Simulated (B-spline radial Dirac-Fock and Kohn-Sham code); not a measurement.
**Ac²⁰⁺: scattering cross sections and density moments**

System: Ac²⁰⁺, [Xe] 4f14 5d1.

The run's input, task.json:

```json
{"items": [{
  "Z": 89,
  "q": 20,
  "cfg": [[1, 0, 2], [2, 0, 2], [2, 1, 6], [3, 0, 2], [3, 1, 6], [3, 2, 10], [4, 0, 2], [4, 1, 6], [4, 2, 10], [4, 3, 14], [5, 0, 2], [5, 1, 6], [5, 2, 1]],
  "A": 227,
  "rrms": 5.6697,
  "do": ["scatter"],
  "s": [0.0, 0.1, 0.11, 0.13, 0.16, 0.18, 0.22, 0.25, 0.3, 0.35, 0.41, 0.49, 0.57, 0.68, 0.79, 0.94, 1.1, 1.3, 1.53, 1.8, 2.11, 2.49, 2.93],
  "pz": [0, 0.1, 0.15, 0.21, 0.31, 0.46, 0.67, 0.99, 1.4, 2.1, 3.1, 4.6, 6.7, 9.8, 14.0, 21.0, 31.0, 45.0, 66.0, 97.0, 140.0],
  "hv_scatter": [1000, 8047.8, 10000, 20000, 50000, 100000, 200000, 1000000]
}]}
```

Run with: `python xray_run.py task.json out`

Calculated with an atomic code on a B-spline grid, using relativistic Hartree-Fock (Dirac-Fock) wave functions, averaged over the configuration.

| Quantity | Value |
| --- | --- |
| Sum of ⟨r⟩ | 21.61 bohr |
| Sum of ⟨r²⟩ | 11.05 bohr² |
| Sum of ⟨1/r⟩ | 725.15 per bohr |
| Langevin diamagnetic susceptibility | -8.75 × 10⁻⁶ cm³/mol |
| Lamb shielding (α²/3)Σ⟨1/r⟩ | 12870 ppm |

Coherent scattering is the Thomson cross section weighted by f₀², without anomalous dispersion; incoherent scattering is Klein-Nishina weighted by S. The Lamb formula is the non-relativistic shielding expression. Electron correlation is left out. A dash stands where the photon energy is too low for the impulse approximation behind that column.

```csv
hν (keV),coherent (b),incoherent (b),incoherent per electron (b)
1,3143,–,–
8.0478,2150,5.794,0.0840
10,1852,7.561,0.110
20,930.7,14.49,0.210
50,270.1,23.97,0.347
100,88.91,26.86,0.389
200,26.56,25.18,0.365
1000,1.298,14.36,0.208
```

Incoherent scattering overtakes coherent scattering between 200 and 1000 keV.
